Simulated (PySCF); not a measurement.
Cu(C2H4)Cl, C2H4ClCu (singlet state).
Bonds: Cu1–C2, Cu1–C3, Cu1–Cl8, C2–C3. Hydrogens: H4, H5 on C2; H6, H7 on C3.

Method: PySCF 2.14.0, density-fitted response routines, TDDFT PBE0/def2-SVPD, vertical, gas phase, core orbitals frozen in the response. Isolated species at its PBE0-D3(BJ)/def2-SVP geometry, gas phase.

**Question.** List the vertical singlet excitations with oscillator strengths and describe the spectrum.

**Answer.** 

| state | E (eV) | λ (nm) | ν̃ (cm⁻¹) | f | symmetry | main configurations (H = HOMO, L = LUMO) |
| --- | --- | --- | --- | --- | --- | --- |
| S1 | 3.83 | 323.8 | 30880 | 0.0000 | – | H→L (93%) |
| S2 | 4.03 | 307.5 | 32520 | 0.014 | B1 or B2 | H-2→L (94%) |
| S3 | 4.52 | 274.3 | 36460 | 0.131 | A1 | H-1→L (96%) |
| S4 | 4.77 | 260.0 | 38460 | 0.0013 | – | H-4→L (99%) |
| S5 | 4.77 | 259.7 | 38510 | 0.0001 | – | H-3→L (83%), H-5→L (16%) |
| S6 | 5.48 | 226.2 | 44210 | 0.0000 | – | H-6→L (92%) |
| S7 | 5.95 | 208.6 | 47950 | 0.022 | B1 or B2 | H→L+1 (92%) |
| S8 | 6.02 | 205.8 | 48580 | 0.0072 | B1 or B2 | H-5→L (71%), H-3→L (14%) |
| S9 | 6.10 | 203.2 | 49210 | 0.031 | B1 or B2 | H-1→L+1 (90%) |
| S10 | 6.16 | 201.2 | 49710 | 0.013 | A1 | H-7→L (63%), H-2→L+1 (30%) |
| S11 | 6.64 | 186.8 | 53540 | 0.0010 | – | H→L+2 (68%), H-2→L+1 (14%), H-7→L (10%) |
| S12 | 6.66 | 186.2 | 53710 | 0.0000 | – | H-1→L+2 (97%) |
| S13 | 6.92 | 179.0 | 55850 | 0.132 | A1 | H-2→L+1 (50%), H→L+2 (24%), H-7→L (19%) |
| S14 | 7.09 | 175.0 | 57150 | 0.057 | B1 or B2 | H-2→L+2 (92%) |
| S15 | 7.16 | 173.2 | 57750 | 0.0000 | – | H→L+3 (92%) |

Triplets (Tamm–Dancoff): T1 3.65 eV, H-1→L (85%), H-7→L (14%); T2 3.69 eV, H→L (90%), H-6→L (10%); T3 3.70 eV, H-2→L (88%), H-5→L (8%); T4 4.41 eV, H-3→L (93%).

The lowest singlet comes at 324 nm (369 kJ/mol) in the ultraviolet; it is dark (f under 0.0005); its leading configuration is HOMO→LUMO (93%). The largest oscillator strength of a single state is 0.132. S4/S5 lie within about 0.01 eV of each other. For S1 the Löwdin share of copper is 18% in HOMO and 20% in LUMO. Of the 15 states listed, 7 reach f = 0.01 and 5 stay under 0.0005. Weighted by f, the mean energy of these states is 5.92 eV. The listed states span 3.33 eV, and the widest gap between neighbours is 0.71 eV (S5 to S6). Symmetry labels in C2v follow from the direction of the transition dipole and are given only for states with f of 0.002 or more; B1 and B2 swap with the choice of axes. Singlets were solved by full linear response, triplets in the Tamm–Dancoff approximation.

Run time: the TDDFT PBE0/def2-SVPD run behind this (8 atoms in its input) needed 13 s on one thread (processor not recorded).
